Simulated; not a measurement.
Species: the rutherfordium ion Rf+. Configuration: [Rn] 5f14 6d1 7s2 (the NIST ground configuration).

All-electron calculation, Dirac Kohn-Sham, BLYP, spin-unpolarised, spherical densities, point nucleus; open shells are shared between the two j in proportion to 2j + 1; speed of light set to 685.18 atomic units (5 times the physical value, a model run). Program: a radial shooting solver on a logarithmic mesh with Libxc functionals.

Energy parts (hartree):
part                       energy
total                 -34468.6512
kinetic                34718.8339
electron-nucleus      -81993.4759
Hartree                13341.8377
exchange-correlation    -535.8469

Orbitals (lengths in bohr, moments of r in powers of bohr):
[
 {"orbital": "1s1/2", "occ.": "2", "eigenvalue (hartree)": "-4791.420", "<1/r>": "104.6", "small-component weight": "5.73e-03"},
 {"orbital": "2s1/2", "occ.": "2", "eigenvalue (hartree)": "-854.7147", "<1/r>": "25.01", "small-component weight": "1.30e-03"},
 {"orbital": "2p1/2", "occ.": "2", "eigenvalue (hartree)": "-830.3233", "<1/r>": "25.06", "small-component weight": "1.31e-03"},
 {"orbital": "2p3/2", "occ.": "4", "eigenvalue (hartree)": "-823.4976", "<1/r>": "24.77", "small-component weight": "1.30e-03"},
 {"orbital": "3s1/2", "occ.": "2", "eigenvalue (hartree)": "-224.2954", "<1/r>": "9.928", "small-component weight": "4.64e-04"},
 {"orbital": "3p1/2", "occ.": "2", "eigenvalue (hartree)": "-212.0590", "<1/r>": "9.899", "small-component weight": "4.62e-04"},
 {"orbital": "3p3/2", "occ.": "4", "eigenvalue (hartree)": "-210.4739", "<1/r>": "9.821", "small-component weight": "4.60e-04"},
 {"orbital": "3d3/2", "occ.": "4", "eigenvalue (hartree)": "-187.7335", "<1/r>": "9.786", "small-component weight": "4.58e-04"},
 {"orbital": "3d5/2", "occ.": "6", "eigenvalue (hartree)": "-187.2873", "<1/r>": "9.762", "small-component weight": "4.57e-04"},
 {"orbital": "4s1/2", "occ.": "2", "eigenvalue (hartree)": "-60.39706", "<1/r>": "4.598", "small-component weight": "1.75e-04"},
 {"orbital": "4p1/2", "occ.": "2", "eigenvalue (hartree)": "-54.50308", "<1/r>": "4.528", "small-component weight": "1.71e-04"},
 {"orbital": "4p3/2", "occ.": "4", "eigenvalue (hartree)": "-54.06885", "<1/r>": "4.501", "small-component weight": "1.70e-04"},
 {"orbital": "4d3/2", "occ.": "4", "eigenvalue (hartree)": "-43.07438", "<1/r>": "4.367", "small-component weight": "1.62e-04"},
 {"orbital": "4d5/2", "occ.": "6", "eigenvalue (hartree)": "-42.96087", "<1/r>": "4.359", "small-component weight": "1.62e-04"},
 {"orbital": "4f5/2", "occ.": "6", "eigenvalue (hartree)": "-27.56574", "<1/r>": "4.163", "small-component weight": "1.49e-04"},
 {"orbital": "4f7/2", "occ.": "8", "eigenvalue (hartree)": "-27.52957", "<1/r>": "4.159", "small-component weight": "1.49e-04"},
 {"orbital": "5s1/2", "occ.": "2", "eigenvalue (hartree)": "-13.70181", "<1/r>": "2.212", "small-component weight": "6.09e-05"},
 {"orbital": "5p1/2", "occ.": "2", "eigenvalue (hartree)": "-11.23754", "<1/r>": "2.125", "small-component weight": "5.70e-05"},
 {"orbital": "5p3/2", "occ.": "4", "eigenvalue (hartree)": "-11.12317", "<1/r>": "2.113", "small-component weight": "5.66e-05"},
 {"orbital": "5d3/2", "occ.": "4", "eigenvalue (hartree)": "-6.73793", "<1/r>": "1.919", "small-component weight": "4.79e-05"},
 {"orbital": "5d5/2", "occ.": "6", "eigenvalue (hartree)": "-6.71219", "<1/r>": "1.915", "small-component weight": "4.78e-05"},
 {"orbital": "6s1/2", "occ.": "2", "eigenvalue (hartree)": "-2.13704", "<1/r>": "0.9286", "small-component weight": "1.34e-05"},
 {"orbital": "6p1/2", "occ.": "2", "eigenvalue (hartree)": "-1.43553", "<1/r>": "0.8263", "small-component weight": "1.06e-05"},
 {"orbital": "6p3/2", "occ.": "4", "eigenvalue (hartree)": "-1.41831", "<1/r>": "0.8210", "small-component weight": "1.05e-05"},
 {"orbital": "5f5/2", "occ.": "6", "eigenvalue (hartree)": "-1.40122", "<1/r>": "1.483", "small-component weight": "3.02e-05"},
 {"orbital": "5f7/2", "occ.": "8", "eigenvalue (hartree)": "-1.39617", "<1/r>": "1.482", "small-component weight": "3.01e-05"},
 {"orbital": "6d3/2", "occ.": "0.4", "eigenvalue (hartree)": "-0.44136", "<1/r>": "0.5617", "small-component weight": "4.76e-06"},
 {"orbital": "6d5/2", "occ.": "0.6", "eigenvalue (hartree)": "-0.43949", "<1/r>": "0.5602", "small-component weight": "4.74e-06"},
 {"orbital": "7s1/2", "occ.": "2", "eigenvalue (hartree)": "-0.37053", "<1/r>": "0.3445", "small-component weight": "1.94e-06"}
]

The highest occupied level is 7s1/2 at -10.083 eV. The density falls to 0.001 e/bohr^3 at r = 4.93 bohr.

Time and hardware: the run behind this needed 0.32 s (wall time) on one thread (processor not recorded).
